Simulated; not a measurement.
Reactions of CH₄Cl₂SSi, SMILES `S[SiH](Cl)CCl`.

Calculated with an electronic-structure code (gas phase, PBE0-D4/def2-TZVP geometries, no zero-point term in ΔE). CCSD(T)/CBS adds triple-zeta CCSD(T) − MP2 to the extrapolated MP2 energy (def2 sets, frozen cores). This one scheme is used for every species. Functionals use def2-TZVPP. Elements past krypton have def2 core potentials. For Ge, Hf, I outer-core shells are correlated without core-valence functions, which leaves a few kJ/mol of doubt a bond. Scalar relativity is left out up to krypton. One conformer a species, not always the lowest. Close contacts that the SMILES don't draw, and that count in the energies: Cl···Al 2.48 Å in `[SiH3][CH2][AlH][CH2]Cl`.

```tsv
reaction	PBE-D4 (kcal/mol)	ωB97M-V (kcal/mol)	ωB97X-V (kcal/mol)
`S[SiH](Cl)CCl` + CH₃OH → `CO[SiH](S)Cl` + `CCl`	-23.3	-25.7	-25.9
`S[SiH](Cl)CCl` + `CNBCl` → `S[SiH2]CCl` + `CNB(Cl)Cl`	5.6	6.7	6.4
`S[SiH](Cl)CCl` + `OCF` → `O[SiH](S)CCl` + `FCCl`	3.1	2.5	2.8
`S[SiH](Cl)CCl` + `C[N](C)[Hf]([F])([Cl])[I]` → `ClC[SiH](Cl)I` + `C[N](C)[Hf]([F])([SH])[Cl]`	8.3	9.7	9.7
`S[SiH](Cl)CCl` + `O[SiH3]` → `[SiH3]O[SiH](S)Cl` + `CCl`	-26.9	-29.6	-29.9
`S[SiH](Cl)CCl` + `N=CS` → `ClC[SiH2]Cl` + `N=C(S)S`	23.0	24.8	24.3
`S[SiH](Cl)CCl` + NH₃ → `N[SiH](S)Cl` + `CCl`	-14.8	-16.3	-16.6
`S[SiH](Cl)CCl` + `BOB` → `BO[SiH](S)Cl` + `BCCl`	3.6	3.0	2.7
`S[SiH](Cl)CCl` + `[NH2][AlH][CH2][SiH3]` → `N[SiH](S)Cl` + `[SiH3][CH2][AlH][CH2]Cl`	4.6	4.5	5.1
`S[SiH](Cl)CCl` + `C[O][GeH2][OH]` → `O[SiH](Cl)CCl` + `C[O][GeH2][SH]`	-15.0	-16.1	-15.4
```

Give the CCSD(T)/CBS values in the same order. (Best estimate.)

Computed: -25.4, 6.8, 2.1, 9.5, -29.8, 24.4, -15.8, 3.3, 5.4, -15.5 kcal/mol.

Largest T1 diagnostic: 0.015, for `C[N](C)[Hf]([F])([SH])[Cl]`.

Wall times of runs on species here (4 to 14 atoms): PBE-D4/def2-TZVPP single point (28 runs), 0.7 to 6 s each on 2 to 4 threads, plus one NVIDIA H100 GPU for 2 of the runs; PBE0-D4/def2-TZVP vibrational analysis (22 runs), 7.5 s to 4.3 min each on 2 to 4 threads, plus one NVIDIA H100 GPU for 3 of the runs. They ran on various AMD EPYC, Arm Neoverse and Intel Xeon processors (where recorded). Some hosts and some GPUs were shared, so the times are rough. The program was a development build.
